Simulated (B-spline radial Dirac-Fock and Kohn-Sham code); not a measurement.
**X-ray scattering factor of Ra⁶⁸⁺**

System: radium as Ra⁶⁸⁺, configuration 1s2 2s2 2p6 3s2 3p6 3d2.

Calculated with a radial finite-basis atomic code, using relativistic Hartree-Fock (Dirac-Fock) wave functions, averaged over the configuration. f₀ is the Fourier transform of the spherical electron density, S the Waller-Hartree incoherent function, and s = sin θ/λ. The electron scattering factor follows from the Mott-Bethe formula f_e = 0.023934 Å⁻¹·(Z − f₀)/s².

```tsv
s (Å⁻¹)	f₀	S	f_e (Å)
0	20.000	0.000	–
0.08	19.987	0.014	254.348
0.1	19.979	0.021	162.801
0.13	19.965	0.036	96.352
0.16	19.947	0.054	63.624
0.19	19.926	0.077	45.133
0.24	19.881	0.122	28.305
0.29	19.827	0.178	19.401
0.36	19.735	0.272	12.607
0.44	19.605	0.404	8.455
0.54	19.410	0.601	5.630
0.67	19.103	0.909	3.673
0.82	18.679	1.327	2.467
1.01	18.048	1.938	1.641
1.25	17.129	2.802	1.086
1.54	15.891	3.924	0.728
1.89	14.313	5.295	0.494
2.33	12.365	6.925	0.333
2.87	10.256	8.674	0.226
3.53	8.289	10.406	0.153
4.34	6.738	12.020	0.103
5.35	5.629	13.492	0.069
6.58	4.719	14.836	0.046
```

f₀ starts at the number of electrons, 20, and has fallen to half at s ≈ 2.96 Å⁻¹. The sum of ⟨r²⟩ over the electrons is 0.2807 bohr². For an ion f_e diverges as s goes to zero, because of the net charge.
